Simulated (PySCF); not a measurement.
Constitutional and geometric isomers with formula C3H8Si. Isolated molecules, 0 K electronic values unless said otherwise. One relaxed conformer stands for each flexible species; it need not be the lowest. Strings in code marks are SMILES.

The four lowest singlet excitations (Tamm–Dancoff). Level of theory: PBE-D3(BJ)/def2-TZVP // PBE0-D3(BJ)/def2-TZVP in PySCF. Excitations are Tamm–Dancoff values on a coarser integration grid. The basis has no diffuse functions, so Rydberg states are missing or too high.

```json
[
 {"state": "S1", "energy (eV)": "7.26", "wavelength (nm)": "171", "oscillator strength": "0.037"},
 {"state": "S2", "energy (eV)": "7.26", "wavelength (nm)": "171", "oscillator strength": "0.001"},
 {"state": "S3", "energy (eV)": "7.75", "wavelength (nm)": "160", "oscillator strength": "0.001"},
 {"state": "S4", "energy (eV)": "7.75", "wavelength (nm)": "160", "oscillator strength": "0.014"}
]
```

Which member gives these states?
(A) `[SiH3]C1CC1`
(B) `C[C@@H]1C[SiH2]1`
(C) `C[SiH]1CC1`
(D) `C/C=C/[SiH3]`

A, `[SiH3]C1CC1`
